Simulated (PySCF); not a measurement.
Species: C₃H₈FGeN.
Bonds: C1–C2 (double), C2–C3, C3–F4, C2–Ge5, Ge5–N6. Hydrogens: H7, H8 on C1; H9, H10 on C3; H11, H12 on Ge5; H13, H14 on N6.

A PySCF run (density fitting, gas phase, GFN2-xTB geometry) gave HOMO -7.22 eV, LUMO -0.08 eV, dipole 2.28 D.

Task: Which of these levels was it?
A. PBE0/def2-SVPD
B. PBE0/pcSseg-1
C. BHandHLYP/pcSseg-1
D. PBE0/def2-SVP
E. B97-D/def2-SVP

Result: D. It is PBE0/def2-SVP. All candidates on this geometry:

| level and settings | kind | basis functions | SCF cycles | E (Eh) | HOMO (eV) | LUMO (eV) | dipole (D) |
| --- | --- | --- | --- | --- | --- | --- | --- |
| B97-D/def2-SVP, start guess huckel | GGA | 142 | 16 | -2351.0902 | -5.72 | -0.93 | 2.15 |
| PBE0/def2-SVPD | global hybrid | 205 | 12 | -2349.6979 | -7.47 | -0.35 | 2.26 |
| PBE0/def2-SVP | global hybrid | 142 | 12 | -2349.6723 | -7.22 | -0.08 | 2.28 |
| PBE0/pcSseg-1 | global hybrid | 166 | 12 | -2349.8925 | -7.37 | -0.22 | 2.35 |
| BHandHLYP/pcSseg-1 | global hybrid | 166 | 11 | -2350.2852 | -8.69 | 0.84 | 2.48 |

The nearest other candidate, by the summed differences of HOMO and LUMO, is PBE0/pcSseg-1: its HOMO differs by -0.15 eV and its LUMO by -0.14 eV. B97-D ran without the empirical dispersion term, which would shift the total energy alone. Cycle counts include a coarse-grid stage where the run had one.

Shape of the structure used: `[CH2:1]=[C:2]([CH2:3][F:4])[GeH2:5][NH2:6]`: C1–C2–C3–F4 2°, C1–C2–Ge5–N6 -131°, H–N6–Ge5–C2 59°, H–N6–Ge5–C2 -171°.

Wall time of the runs with 14 atoms in the input: TDDFT PBE0/def2-SVP, 8.4 s; BHandHLYP/pcSseg-1 NMR shielding, 8.9 s; PBE0/pcSseg-1 NMR shielding, 10 s; TDDFT PBE0/def2-SVPD, 14 s; B97-D/def2-SVP indirect spin-spin coupling, 14 s. They ran on one thread of AMD EPYC 9R45. Each time covers all that its run computed. The hosts were shared with other jobs.
